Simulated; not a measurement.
Harmonic frequencies (cm⁻¹) at PBE0-D4/def2-TZVP from the program: 67, 76, 166, 167, 177, 285, 314, 321, 460, 519, 561, 651, 772, 887, 934, 1017, 1021, 1022, 1027, 1047, 1049, 1295, 1298, 1445, 1447, 1672, 1674, 3136, 3136, 3149, 3150, 3224, 3223.

Each molecule was computed in one conformer, which needn't be the lowest.

Which molecule is it?
A. `CC(C)O[SiH3]`
B. `C=C[Si](F)(F)C=C`
C. `F[SiH2]N([SiH3])[SiH3]`
D. `CC[SiH2]N`

B.

Wall times of runs on species here: PBE0-D4/def2-TZVP vibrational analysis (4 runs), 2.2 to 5.3 min each. They ran on 4 threads of Arm Neoverse V1 or Arm Neoverse V2. Shared hosts; development build.
